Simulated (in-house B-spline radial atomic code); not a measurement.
Ionisation energies with and without relativity, with size and susceptibility from the Dirac run. Dirac energy differences include first-order Breit, QED and recoil terms. NIST's values go from ground level to ground level; the uncertainty of those that are theory runs from under 0.1 % in few-electron ions to several per cent in heavy many-electron ones. Computed with an all-electron radial atomic-structure program (B-spline basis): non-relativistic Hartree-Fock and Dirac-Hartree-Fock, averages of the configuration (point nuclei without relativity, finite nuclei with it).

For ions that NIST doesn't list, the configuration is carried over from the isoelectronic series.

```json
{"ion": "Al3+", "configuration": "[He] 2s2 2p6", "configuration after": "[He] 2s2 2p5", "ionisation non-relativistic (eV)": "118.57", "ionisation Dirac Breit and QED (eV)": "118.54", "tabulated value (eV)": "119.9924", "tabulated kind": "measured", "radius at density 0.001 (bohr)": "1.948", "diamagnetic susceptibility (10⁻⁶ cm³/mol)": "-2.8725"}
{"ion": "Cl3+", "configuration": "[Ne] 3s2 3p2", "configuration after": "[Ne] 3s2 3p1", "ionisation non-relativistic (eV)": "51.45", "ionisation Dirac Breit and QED (eV)": "51.44", "tabulated value (eV)": "53.24", "tabulated kind": "semi-empirical", "radius at density 0.001 (bohr)": "3.059", "diamagnetic susceptibility (10⁻⁶ cm³/mol)": "-9.1835"}
{"ion": "Zn3+", "configuration": "[Ar] 3d9", "configuration after": "[Ar] 3d8", "ionisation non-relativistic (eV)": "?", "ionisation Dirac Breit and QED (eV)": "?", "tabulated value (eV)": "?", "tabulated kind": "measured", "radius at density 0.001 (bohr)": "?", "diamagnetic susceptibility (10⁻⁶ cm³/mol)": "?"}
{"ion": "Ru3+", "configuration": "[Kr] 4d5", "configuration after": "[Kr] 4d4", "ionisation non-relativistic (eV)": "43.54", "ionisation Dirac Breit and QED (eV)": "42.98", "tabulated value (eV)": "45", "tabulated kind": "tabulated theory", "radius at density 0.001 (bohr)": "3.2", "diamagnetic susceptibility (10⁻⁶ cm³/mol)": "-20.801"}
{"ion": "Fr3+", "configuration": "[Xe] 4f14 5d10 6s2 6p4", "configuration after": "[Xe] 4f14 5d10 6s2 6p3", "ionisation non-relativistic (eV)": "?", "ionisation Dirac Breit and QED (eV)": "?", "tabulated value (eV)": "?", "tabulated kind": "tabulated theory", "radius at density 0.001 (bohr)": "?", "diamagnetic susceptibility (10⁻⁶ cm³/mol)": "?"}
{"ion": "Ra3+", "configuration": "[Xe] 4f14 5d10 6s2 6p5", "configuration after": "[Xe] 4f14 5d10 6s2 6p4", "ionisation non-relativistic (eV)": "42.68", "ionisation Dirac Breit and QED (eV)": "43.88", "tabulated value (eV)": "41", "tabulated kind": "tabulated theory", "radius at density 0.001 (bohr)": "3.748", "diamagnetic susceptibility (10⁻⁶ cm³/mol)": "-40.75"}
{"ion": "Pa3+", "configuration": "[Rn] 5f2", "configuration after": "[Rn] 5f1", "ionisation non-relativistic (eV)": "?", "ionisation Dirac Breit and QED (eV)": "?", "tabulated value (eV)": "?", "tabulated kind": "semi-empirical", "radius at density 0.001 (bohr)": "?", "diamagnetic susceptibility (10⁻⁶ cm³/mol)": "?"}
{"ion": "Hs3+", "configuration": "[Rn] 5f14 6d4 7s1", "configuration after": "[Rn] 5f14 6d4", "ionisation non-relativistic (eV)": "-", "ionisation Dirac Breit and QED (eV)": "36.05", "tabulated value (eV)": "37.7", "tabulated kind": "semi-empirical", "radius at density 0.001 (bohr)": "3.798", "diamagnetic susceptibility (10⁻⁶ cm³/mol)": "-43.816"}
{"ion": "Mt3+", "configuration": "[Rn] 5f14 6d5 7s1", "configuration after": "[Rn] 5f14 6d5", "ionisation non-relativistic (eV)": "29.59", "ionisation Dirac Breit and QED (eV)": "37.42", "tabulated value (eV)": "-", "tabulated kind": "-", "radius at density 0.001 (bohr)": "3.75", "diamagnetic susceptibility (10⁻⁶ cm³/mol)": "-44.097"}
{"ion": "Og3+", "configuration": "[Rn] 5f14 6d10 7s2 7p3", "configuration after": "[Rn] 5f14 6d10 7s2 7p2", "ionisation non-relativistic (eV)": "34.51", "ionisation Dirac Breit and QED (eV)": "37.35", "tabulated value (eV)": "-", "tabulated kind": "-", "radius at density 0.001 (bohr)": "3.984", "diamagnetic susceptibility (10⁻⁶ cm³/mol)": "-51.951"}
```

Problem. Fill in the row of Zn3+.

Solution. ionisation non-relativistic (eV): 59.47; ionisation Dirac Breit and QED (eV): 59.03; tabulated value (eV): 59.573; radius at density 0.001 (bohr): 2.546; diamagnetic susceptibility (10⁻⁶ cm³/mol): -9.8507.

Problem. Fill in the row of Fr3+.

Solution. ionisation non-relativistic (eV): 40.35; ionisation Dirac Breit and QED (eV): 41.45; tabulated value (eV): 39.1; radius at density 0.001 (bohr): 3.783; diamagnetic susceptibility (10⁻⁶ cm³/mol): -39.873.

Problem. Fill in the row of Pa3+.

Solution. ionisation non-relativistic (eV): 34.83; ionisation Dirac Breit and QED (eV): 28.19; tabulated value (eV): 30.9; radius at density 0.001 (bohr): 3.645; diamagnetic susceptibility (10⁻⁶ cm³/mol): -41.486.

Cost: 39 timed runs behind this took 0.02 to 2.3 s of wall time each (median 0.67 s), on one thread (processor not recorded).
